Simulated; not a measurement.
Task: The mean radii <r> (bohr) of the occupied orbitals of an atom or ion are listed with their occupations. Method: non-relativistic Kohn-Sham, LB94 model potential, spin-polarised, spherical densities, point nucleus; computed with a radial shooting solver on a logarithmic mesh with Libxc functionals.

| orbital | occ. | <r> |
|---|---|---|
| 1s down | 1 | 0.01478 |
| 1s up | 1 | 0.01479 |
| 2s up | 1 | 0.06046 |
| 2s down | 1 | 0.06050 |
| 2p up | 3 | 0.05077 |
| 2p down | 1 | 0.05079 |

Name the element and its charge. Open shells, if any, are filled with parallel spins first.

Result: Z = 102, nobelium, charge +94: No94+ in [He] 2s2 2p4. The 1s radius gives Z: for a bare nucleus <r> = 1.5/Z, 0.01471 bohr for Z = 102, and screening makes it slightly larger (0.01478 here). The occupations add up to 8, and the charge is Z minus that.

The run behind this needed 0.06 s (wall time) on one thread (processor not recorded).
